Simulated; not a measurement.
`[SiH3]OC[SiH2]S` + `BC` → `BC[SiH2]S` + `CO[SiH3]`  (formal exchange of groups at the Si–C bond)

Computed with an electronic-structure code on PBE0-D4/def2-TZVP structures; ΔE is electronic, products minus reactants. CCSD(T)/CBS adds triple-zeta CCSD(T) − MP2 to the extrapolated MP2 energy (def2 sets, frozen cores). This one scheme is used for every species. Functionals use def2-TZVPP. One conformer a species, not always the lowest.

`[SiH3]OC[SiH2]S`:

Z-matrix (Å, degrees):
```
Si
O 1 1.648
H 1 1.481 2 106.3
H 1 1.489 2 110.5 3 -120.1
H 1 1.489 2 110.4 3 120.1
C 2 1.422 1 121.1 3 -179.0
Si 6 1.887 2 107.6 1 178.6
H 6 1.100 2 110.9 1 -61.0
H 6 1.098 2 111.0 1 58.2
S 7 2.132 6 109.8 2 -58.1
H 7 1.485 6 108.7 2 64.4
H 7 1.485 6 110.4 2 -174.9
H 10 1.345 7 92.5 6 51.9
```

`BC`:

Z-matrix (Å, degrees):
```
C
B 1 1.548
H 1 1.091 2 115.2
H 1 1.105 2 103.3 3 -114.8
H 1 1.091 2 115.2 3 130.4
H 2 1.199 1 120.9 3 -157.0
H 2 1.199 1 120.9 3 26.7
```

`BC[SiH2]S`:

Z-matrix (Å, degrees):
```
C
Si 1 1.889
B 1 1.535 2 108.0
H 1 1.095 2 103.9 3 -121.6
H 1 1.094 2 104.3 3 122.7
S 2 2.139 1 111.6 3 -173.6
H 2 1.483 1 111.5 3 -58.0
H 2 1.484 1 109.7 3 63.8
H 3 1.197 1 120.6 2 90.2
H 3 1.198 1 120.7 2 -86.1
H 6 1.344 2 94.8 1 -64.3
```

`CO[SiH3]`:

Z-matrix (Å, degrees):
```
C
O 1 1.408
H 1 1.091 2 108.3
H 1 1.096 2 111.5 3 119.2
H 1 1.096 2 111.5 3 -119.2
Si 2 1.642 1 122.4 3 -179.7
H 6 1.481 2 106.5 1 179.8
H 6 1.490 2 110.9 1 59.7
H 6 1.490 2 110.9 1 -60.1
```

```csv
level,ΔE (kJ/mol)
LDA (SPW92),-26.7
PBE-D4,-26.5
r2SCAN0-D4,-28.4
CAM-B3LYP,-24.4
HF/def2-SVP,-22.3
CCSD(T)/def2-SVP,-23.4
HF/def2-TZVPP,-26.4
CCSD/CBS(def2),-26.9
```

What does CCSD(T)/CBS give? (Estimate.)

The program gave: -27.3 kJ/mol. The listed levels differ from it by 0.6, 0.8, -1.1, 2.9, 5.0, 3.9, 0.9, 0.4 kJ/mol.

Largest T1 diagnostic among the species: 0.012.

At CCSD(T), def2-SVP lies +3.9 kJ/mol from the extrapolated value and def2-TZVPP −0.2 kJ/mol. Leaving LDA and LC-ωPBE aside and taking each functional with its dispersion term where it has one, the values, not all of them listed here, spread over 7.5 kJ/mol, from PBE-QIDH to BLYP-D4.

CCSD(T)/CBS has its own doubt, a few kJ/mol and more with outer-core shells, so smaller differences from it don't rank the levels.

Wall times of runs on species here (7 to 13 atoms): BLYP-D4/def2-TZVPP single point (4 runs), 1.9 to 3.5 s each; PBE-D4/def2-TZVPP single point (4 runs), 1.5 to 4.2 s each; PBE0-D4/def2-TZVPP single point (4 runs), 1.3 to 6 s each; r2SCAN0-D4/def2-TZVPP single point (4 runs), 1.9 to 10 s each; PBE0-D4/def2-TZVP relaxation (4 runs), 12 to 72 s each; CCSD(T)/def2-TZVPP single point (4 runs), 7 s to 8.1 min each. They ran on 2 to 4 threads of Arm Neoverse V1 (where recorded). Some hosts were shared with other jobs. The program was a development build.
